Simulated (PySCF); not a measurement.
One of the candidates below gave these computed data.

All candidates are C5H8N2Si.

- Rotational structure: rotational constants A, B, C: 4.541, 0.708, 0.644 GHz [GFN2-xTB]
- UV, strongest line: among the 8 lowest singlet transitions: S2 at 6.13 eV (202 nm, f = 0.024) [TDDFT PBE0/def2-SVPD]
- Dipole: 5.16 D [PBE0/def2-SVPD]
- UV, first state: lowest singlet excitation: 5.93 eV (209 nm, f = 0.002) [TDDFT PBE0/def2-SVPD]
- Polarisability: 96.9 au [PBE0/def2-SVPD]
- Triplet: lowest triplet excitation (Tamm–Dancoff): 4.96 eV [TDA PBE0/def2-SVPD]

Electronic properties: PySCF, gas phase, density fitting. Levels stand in brackets. Isolated species at its GFN2-xTB geometry (one conformer only).

Task: Which candidate is it?
A. `CC#C[Si@@H](N)CC#N`
B. `[SiH3]Nc1cccnc1`
C. `C#CCNC[SiH2]C#N`
D. `C=N[SiH2]n1cccc1`

Result: A. It is `CC#C[Si@@H](N)CC#N`. Numbering: `[CH3:1][C:2]#[C:3][Si@@H:4]([NH2:5])[CH2:6][C:7]#[N:8]`. Its formula, C5H8N2Si, gives 4 degrees of unsaturation: 0 rings and 4 π bonds in the structure found. The optimised geometry has point group C1 and is an asymmetric top.

The others, at the same levels:
- `C#CCNC[SiH2]C#N` fails: its computed lowest singlet excitation is 5.20 eV (238 nm, f = 0.021) (against 5.93 eV), static isotropic polarisability is 92.6 au (against 96.9 au) and rotational constant A is 1.987 GHz (against 4.541 GHz).
- `[SiH3]Nc1cccnc1` fails: its computed lowest singlet excitation is 4.71 eV (263 nm, f = 0.069) (against 5.93 eV), lowest triplet excitation (Tamm–Dancoff) is 3.67 eV (against 4.96 eV) and strongest line among the 8 lowest singlet transitions is S5 at 5.57 eV (222 nm, f = 0.265) (against S2 at 6.13 eV).
- `C=N[SiH2]n1cccc1` fails: its computed lowest singlet excitation is 3.96 eV (313 nm, f = 0.001) (against 5.93 eV), lowest triplet excitation (Tamm–Dancoff) is 3.39 eV (against 4.96 eV) and strongest line among the 8 lowest singlet transitions is S8 at 6.34 eV (196 nm, f = 0.128) (against S2 at 6.13 eV).

Each candidate is one conformer, not necessarily the lowest. The conformers computed, where there is a choice (atom-mapped SMILES and torsion angles):
- `[CH3:1][C:2]#[C:3][Si@@H:4]([NH2:5])[CH2:6][C:7]#[N:8]`: C3–Si4–C6–C7 -169°, H–N5–Si4–C3 160°, H–N5–Si4–C3 -59°
- `[CH:1]#[C:2][CH2:3][NH:4][CH2:5][SiH2:6][C:7]#[N:8]`: C2–C3–N4–C5 -78°, C3–N4–C5–Si6 65°, N4–C5–Si6–C7 44°
- `[SiH3:1][NH:2][c:3]1[cH:4][cH:5][cH:6][n:7][cH:8]1`: Si1–N2–C3–C4 -179°
- `[CH2:1]=[N:2][SiH2:3][n:4]1[cH:5][cH:6][cH:7][cH:8]1`: C1–N2–Si3–N4 128°, N2–Si3–N4–C5 47°

Time and hardware: 4 timed runs behind this (TDDFT PBE0/def2-SVPD; inputs of 16 atoms) took 40 to 83 s of wall time each, on one thread of Arm Neoverse N1 or Arm Neoverse V2 (where recorded). Some hosts were shared with other jobs, which can slow a run.
